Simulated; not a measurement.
A set of 12 reactions (redistribution), with CCSD(T)/CBS values in kJ/mol:

| reaction | ΔE |
| --- | --- |
| `C#C[SiH](OC)OC` + `BBr` → `CO[SiH](Br)OC` + `BC#C` | -27.3 |
| `N=C[SiH](N)N` + `[NH2][Hf]([F])([F])[F]` → `N=C[SiH](N)F` + `[NH2][Hf]([NH2])([F])[F]` | 24.0 |
| `[BH2][GeH2][Cl]` + `CC(=N)BCl` → `[BH2][GeH2][C](C)=N` + `ClBCl` | 4.0 |
| `C[SiH2]CBr` + `C[BH][GaH2]` → `C[SiH2][GaH2]` + `CBCBr` | -46.9 |
| `C[SiH](C)[SiH2]Cl` + `O[SiH](O)/C=C\[SiH2]F` → `O[SiH](O)/C=C\[SiH2]Cl` + `C[SiH](C)[SiH2]F` | 12.6 |
| `F[CH]([SiH3])[AlH][SiH3]` + `[F][AlH][GeH3]` → `[SiH3][AlH][GeH3]` + `[F][AlH][CH](F)[SiH3]` | -2.2 |
| `F[SiH2]C[TeH]` + `O[SiH2]C(F)Cl` → `F[SiH2]C(F)Cl` + `O[SiH2]C[TeH]` | 4.3 |
| `[CH3][InH]/[CH]=C\F` + `[SiH3]P` → `[CH3][InH][PH2]` + `F/C=C/[SiH3]` | -42.8 |
| `P[SiH2][GaH2]` + `C#CO[SiH3]` → `[SiH3]OP` + `C#C[SiH2][GaH2]` | -94.4 |
| `CC[Se]B(O)O` + `CC[Te]C` → `CC[Te]B(O)O` + `CC[Se]C` | 27.7 |
| `[CH3][GeH]([F])[Br]` + `C[SiH](F)[GeH3]` → `[CH3][GeH]([F])[GeH3]` + `C[SiH](F)Br` | -33.6 |
| `[OH][W]([OH])([OH])([OH])([Cl])[Cl]` + `[F][Ge]([F])([F])[F]` → `[OH][W]([OH])([OH])([OH])([F])[Cl]` + `[F][Ge]([F])([F])[Cl]` | -32.9 |

Calculated with an electronic-structure code (gas phase, PBE0-D4/def2-TZVP geometries, no zero-point term in ΔE). CBS: MP2 limit from def2 TZ/QZ plus the TZ coupled-cluster correction, frozen cores. This one scheme is used for every species. Double bonds are as drawn, so ΔE can hold a change between cis and trans. DFT in def2-TZVPP. B3LYP here is the variant with VWN-RPA as its local correlation; programs differ in this. def2 core potentials past Kr. For Br, Ga, Ge, Hf, In, Se, Te, W outer-core shells are correlated without core-valence functions, which leaves a few kJ/mol of doubt a bond. Scalar relativity is left out up to krypton. Each species was taken in one conformer, which may not be the lowest. Close contacts that the SMILES don't draw, and that count in the energies: Br···B 2.47 Å in `CBCBr`.

(1) Give the mean, mean absolute and largest difference (level minus CCSD(T)/CBS, kJ/mol) for: PBE-D4, B3LYP-D4, ωB97X-V, r2SCAN, B3LYP, HF/def2-TZVPP, MP2/def2-TZVPP, SCS-MP2/def2-TZVPP, CCSD(T)/def2-TZVPP, HF/def2-QZVPP, MP2/def2-QZVPP, SCS-MP2/def2-QZVPP, HF/CBS(def2), MP2/CBS(def2). (Best estimate.)

The largest T1 diagnostic in the set is 0.022, for `[OH][W]([OH])([OH])([OH])([Cl])[Cl]` (customary mark 0.02).

CCSD(T)/CBS is a level of theory with its own doubt, and the functionals carry their triple-zeta basis error, so these figures describe this set and don't rank the functionals.

Results:

(1) The calculation gave: 
```
             level  mean  mean absolute  largest
            PBE-D4   0.4            7.2     31.7
          B3LYP-D4  -0.2            3.7      9.2
           ωB97X-V   1.1            4.4    -13.4
            r2SCAN  -0.7            5.1     16.7
             B3LYP  -1.2            4.5    -13.7
     HF/def2-TZVPP  -0.2            7.4     27.2
    MP2/def2-TZVPP   0.4            2.5     12.9
SCS-MP2/def2-TZVPP   0.3            2.6     -7.8
CCSD(T)/def2-TZVPP   0.5            1.8      5.4
     HF/def2-QZVPP  -0.2            7.6     27.8
    MP2/def2-QZVPP   0.1            2.4     13.3
SCS-MP2/def2-QZVPP   0.1            2.5    -10.0
      HF/CBS(def2)  -0.2            7.6     27.9
     MP2/CBS(def2)   0.0            2.4     12.3
```

Wall times of runs on species here (4 to 15 atoms): PBE-D4/def2-TZVPP single point (48 runs), 0.7 to 12 s each on 2 to 4 threads, plus one NVIDIA H100 GPU for 9 of the runs; B3LYP-D4/def2-TZVPP single point (48 runs), 1.1 to 19 s each on 2 to 4 threads, plus one NVIDIA H100 GPU for 9 of the runs; wB97X-V/def2-TZVPP single point (48 runs), 1.8 to 29 s each on 2 to 4 threads, plus one NVIDIA H100 GPU for 9 of the runs; MP2/def2-QZVPP single point (43 runs), 3.2 s to 19 min each on 2 to 4 threads, plus one NVIDIA H100 GPU for 12 of the runs; PBE0-D4/def2-TZVP relaxation (48 runs), 6 s to 2.5 min each on 2 to 4 threads, plus one NVIDIA H100 GPU for 11 of the runs; PBE0-D4/def2-TZVP vibrational analysis (31 runs), 7 s to 7.1 min each on 2 to 4 threads, plus one NVIDIA H100 GPU for 2 of the runs. They ran on various AMD EPYC, Arm Neoverse and Intel Xeon processors (where recorded). Some hosts and some GPUs were shared, so the times are rough. The program was a development build.
